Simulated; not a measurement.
Z-matrix (Å, degrees):
```
C
H 1 1.0886
Si 1 1.7118 2 116.50
H 3 1.4757 1 121.20 2 175.75
H 3 1.4770 4 112.52 1 177.75
Si 1 1.8716 2 115.89 3 164.93
O 6 1.6670 1 103.92 2 162.77
H 7 0.9641 6 120.64 1 -8.66
```
Charge 0, spin multiplicity 1.

All values below come from an electronic-structure code with frozen-core CCSD(T)/cc-pVTZ // B3LYP-D3(BJ)/def2-TZVP.

| Property | Result |
|---|---|
| HF energy | -692.94840 Ha |
| MP2 correlation energy | -0.62652 Ha |

Question: Estimate the CCSD correlation energy, the (T) correction, the total energy and the T1 diagnostic.

Answer: 
```
Item                            Result
-----------------------  -------------
CCSD correlation energy    -0.66080 Ha
(T) correction             -0.03042 Ha
CCSD(T) total energy     -693.63961 Ha
T1 diagnostic                    0.017
```
